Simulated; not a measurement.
`CB/N=C(/F)[SiH3]` + HCl → `CBCl` + `N=C(F)[SiH3]` at 298.15 K and 1 bar (ligand exchange at a B–N bond).

Calculated with an electronic-structure code (gas phase, PBE0-D4/def2-TZVP geometries, no zero-point term in ΔE). CCSD(T)/CBS is the MP2 limit (def2-TZVPP, def2-QZVPP) plus CCSD(T) − MP2 in def2-TZVPP, frozen cores. This one scheme is used for every species. Each species was taken in one conformer, which may not be the lowest.

```
           species  CCSD(T)/CBS energy (Eh)  H − E (kJ/mol)  S (J/(mol·K))
`CB/N=C(/F)[SiH3]`               -548.69181           255.8          386.6
               HCl               -460.38127            26.6          186.8
            `CBCl`               -525.07110           144.9          287.1
    `N=C(F)[SiH3]`               -483.99849           143.3          305.4
```

H − E and S are ideal-gas, rigid-rotor, harmonic terms from PBE0-D4/def2-TZVP, for one conformer and one mirror image of each species. 1 Eh = 2625.50 kJ/mol, R = 8.31446 J/(mol·K).

By hand: ΔE, ΔH, ΔS and ΔG.

ΔE = (-525.07110) + (-483.99849) − (-548.69181) − (-460.38127) = 0.00349 Eh = 9.2 kJ/mol. Δ(H − E) = 144.9 + 143.3 − 255.8 − 26.6 = 5.8, so ΔH = 15.0 kJ/mol. ΔS = 287.1 + 305.4 − 386.6 − 186.8 = 19.1 J/(mol·K). ΔG = 15.0 − 298.15 × (19.1)/1000 = 9.3 kJ/mol.

By hand: the equilibrium constant, and the temperature at which ΔG would vanish if ΔH and ΔS stayed fixed.

log₁₀ K = −ΔG/(RT ln 10) = -1.6. ΔG = 0 at ΔH/ΔS = 785 K, though so small a ΔS makes that figure unsure.

TΔS isn't small against ΔH here. A doubt of 5 kJ/mol in ΔE shifts log₁₀ K by 0.9 here. Other conformers and mirror images would add mixing entropy, several J/(mol·K) or more a flexible species. Modes under 60 cm⁻¹, often nearly free rotors, make the harmonic entropy too high. These are equilibria of isolated gas molecules and say nothing of rates. Largest T1 diagnostic: 0.014 (customary marks: 0.02 for closed shells, 0.045 for open ones).

Wall times of runs on species here (2 to 13 atoms): CCSD(T)/def2-QZVPP single point, 0.95 s on 2 threads; PBE0-D4/def2-TZVPP single point (4 runs), 0.2 to 11 s each on 2 to 4 threads; MP2/def2-QZVPP single point (3 runs), 9 to 32 s each on 2 to 4 threads; PBE0-D4/def2-TZVP relaxation (4 runs), 0.65 to 80 s each on 2 to 4 threads; CCSD(T)/def2-TZVPP single point (4 runs), 0.25 s to 13 min each on 2 to 4 threads; PBE0-D4/def2-TZVP vibrational analysis (4 runs), 1.5 s to 3.5 min each on 2 to 4 threads. The processor was Arm Neoverse V2 (where recorded). Some hosts were shared, so the times are rough. The program was a development build.
